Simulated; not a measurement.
Values are calculated unless marked as measured or tabulated.
Hg II, 79 electrons, occupied as [Xe] 4f14 5d10 6s1. Code: a radial shooting solver on a logarithmic mesh with Libxc functionals. Model: scalar-relativistic Kohn-Sham, BLYP, spin-unpolarised, spherical densities, finite nucleus; Fermi nuclear charge, rms radius 5.4648 fm.

Normalised radial functions P(r) = r R(r), r in bohr:

r	4f	5d
0.002538	0.0000	0.0001
0.002979	0.0000	0.0002
0.003468	0.0000	0.0002
0.004069	0.0000	0.0004
0.004737	0.0000	0.0006
0.005559	0.0000	0.0009
0.006472	0.0000	0.0013
0.007595	0.0001	0.0020
0.008842	0.0001	0.0029
0.01038	0.0002	0.0045
0.01208	0.0003	0.0066
0.01418	0.0005	0.0099
0.0165	0.0009	0.0144
0.01921	0.0016	0.0207
0.02254	0.0028	0.0302
0.02625	0.0047	0.0426
0.0308	0.0081	0.0603
0.03585	0.0134	0.0823
0.04208	0.0225	0.1116
0.04898	0.0362	0.1454
0.05748	0.0588	0.1861
0.06692	0.0915	0.2266
0.07853	0.1423	0.2660
0.09142	0.2111	0.2924
0.1073	0.3106	0.2982
0.1249	0.4346	0.2722
0.1466	0.5969	0.2027
0.1706	0.7768	0.0946
0.2002	0.9812	-0.0550
0.2331	1.1709	-0.2101
0.2735	1.3402	-0.3532
0.3185	1.4469	-0.4335
0.3737	1.4804	-0.4268
0.4351	1.4291	-0.3199
0.5065	1.3033	-0.1243
0.5944	1.1099	0.1446
0.6919	0.8943	0.4147
0.812	0.6636	0.6636
0.9453	0.4648	0.8285
1.109	0.2939	0.9060
1.291	0.1744	0.8911
1.515	0.0913	0.8031
1.764	0.0445	0.6773
2.07	0.0185	0.5277
2.41	0.0070	0.3896
2.828	0.0022	0.2628
3.293	0.0006	0.1672
3.864	0.0001	0.0946
4.498	0.0000	0.0496
5.279	0.0000	0.0220
6.146	0.0000	0.0087
7.212	0.0000	0.0028
8.396	0.0000	0.0008
9.853	0.0000	0.0002
11.47	0.0000	0.0000

4f: eigenvalue -104.82 eV, 0 radial nodes, <r> = 0.483 bohr, 90 % of the charge inside 0.772 bohr. 5d: eigenvalue -18.702 eV, 2 radial nodes at r = 0.189, 0.547 bohr, <r> = 1.47 bohr, 90 % of the charge inside 2.29 bohr.

The calculation behind this needed 0.17 s of wall time on one thread (processor not recorded).
